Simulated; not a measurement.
Task: Spin polarisation of the 2p5 shell in the magnesium ion Mg3+. Start: [He] 2s2 2p(up 2.5, down 2.5); electrons of 2p are moved from spin down to spin up, other shells keep equal spins. Method: scalar-relativistic Kohn-Sham, r2SCAN, spin-polarised, spherical densities, finite nucleus; meta-GGA in the generalised Kohn-Sham scheme; Fermi nuclear charge, rms radius of each element as measured or else 0.836 A^(1/3) + 0.57 fm; computed with a radial shooting solver on a logarithmic mesh with Libxc functionals. Estimate the energy gained and the exchange splitting at a moment of 1 Bohr magnetons.

Result: At moment 1 the spin-polarisation energy is -0.933 eV and the 2p exchange splitting 3.743 eV, that is 3.743 eV per Bohr magneton; E = -I m^2/4 would give I = 3.733 eV.

Of two timed runs behind this, the shorter took 0.14 s of wall time and the longer 0.18 s, on one thread (processor not recorded).
